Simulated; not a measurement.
The americium ion Am55+, configuration [Kr] 4d4.

All-electron calculation, scalar-relativistic Kohn-Sham, BLYP, spin-polarised, spherical densities, finite nucleus; open shells are filled with parallel spins first (spin-orbit coupling, left out, can overturn this in heavy ions); Fermi nuclear charge, rms radius 5.9048 fm. Program: a radial shooting solver on a logarithmic mesh with Libxc functionals.

Energy parts (eV):
total: -763743.32
kinetic: 920863.71
electron-nucleus: -1819381.47
Hartree: 145097.21
exchange-correlation: -10322.77

Orbitals (lengths in bohr, moments of r in powers of bohr; <r^-3> diverges for s and p1/2):
1s up: occ. 1; eigenvalue (eV) -128395.9
1s down: occ. 1; eigenvalue (eV) -128395.8
2s up: occ. 1; eigenvalue (eV) -26725.41
2s down: occ. 1; eigenvalue (eV) -26719.04
2p up: occ. 3; eigenvalue (eV) -22495.51; <r^-3> 54570
2p down: occ. 3; eigenvalue (eV) -22489.96; <r^-3> 54590
3s up: occ. 1; eigenvalue (eV) -8945.639
3s down: occ. 1; eigenvalue (eV) -8942.316
3p up: occ. 3; eigenvalue (eV) -7770.710; <r^-3> 13800
3p down: occ. 3; eigenvalue (eV) -7767.009; <r^-3> 13810
3d up: occ. 5; eigenvalue (eV) -6826.600; <r^-3> 1493
3d down: occ. 5; eigenvalue (eV) -6821.097; <r^-3> 1492
4s up: occ. 1; eigenvalue (eV) -4140.064
4s down: occ. 1; eigenvalue (eV) -4124.011
4p up: occ. 3; eigenvalue (eV) -3711.603; <r^-3> 4649
4p down: occ. 3; eigenvalue (eV) -3695.796; <r^-3> 4641
4d up: occ. 4; eigenvalue (eV) -3336.715; <r^-3> 496.3
4d down: occ. 0; eigenvalue (eV) -3320.860; <r^-3> 496.2
5s up: occ. 0; eigenvalue (eV) -2369.488
5s down: occ. 0; eigenvalue (eV) -2362.563
5p up: occ. 0; eigenvalue (eV) -2176.468; <r^-3> 2027
5p down: occ. 0; eigenvalue (eV) -2170.808; <r^-3> 2005

The highest occupied level is 4d up at -3336.7 eV. The density falls to 0.001 e/bohr^3 at r = 0.81 bohr. For comparison, the ionisation energy in NIST's Atomic Spectra Database is 3402 eV (theoretical). In exact Kohn-Sham theory the highest level is minus the ionisation energy; the functional's error, spin-orbit coupling or QED terms that a run lacks, the filling of open shells and the uncertainty of a tabulated value can all part the two. The spin density at the nucleus is -181.7 e/bohr^3 (1s -17.7, 2s -164.2, 3s 1.5, 4s -1.2). Spin moment in Bohr magnetons: 4.

The run behind this needed 0.27 s (wall time) on one thread (processor not recorded).
